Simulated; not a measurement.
Species: Nb+. Configuration: [Ar] 3d10 4s2 4p5.75 4d4 5d0.25 (fractional occupations, a model configuration). All-electron calculation, scalar-relativistic Kohn-Sham, PBE, spin-polarised, spherical densities, finite nucleus; open shells are filled with parallel spins first (spin-orbit coupling, left out, can overturn this in heavy ions); Fermi nuclear charge, rms radius 4.324 fm. Program: a radial shooting solver on a logarithmic mesh with Libxc functionals.

Normalised radial functions P(r) = r R(r), r in bohr:

```
   r/bohr * 4s down, o 4d up (the largest magnitude, 0.984, reaches the edge; | marks zero, & curves that meet)
 0.006893                             o   *
  0.01105                             o     *
  0.01772                             o     *
   0.0284                             o    *
  0.04554                             *o
  0.07301                      *      | o
    0.117                   *         |   o
   0.1876                             |*      o
   0.3008                             |        o     *
   0.4823                             |  o  *
   0.7732      *            o         |
     1.24  *      o                   |
    1.987           o       *         |
    3.186                   o        *|
    5.067                          o  *
    8.124                             &
    13.02                             &
    20.88                             &
```

4s down: eigenvalue -65.124 eV, 3 radial nodes at r = 0.0458, 0.185, 0.531 bohr, <r> = 1.15 bohr, 90 % of the charge inside 1.68 bohr. 4d up: eigenvalue -11.789 eV, 1 radial node at r = 0.553 bohr, <r> = 1.96 bohr, 90 % of the charge inside 3.13 bohr.

Run time: the calculation behind this took 0.28 s (wall time) on one thread (processor not recorded).
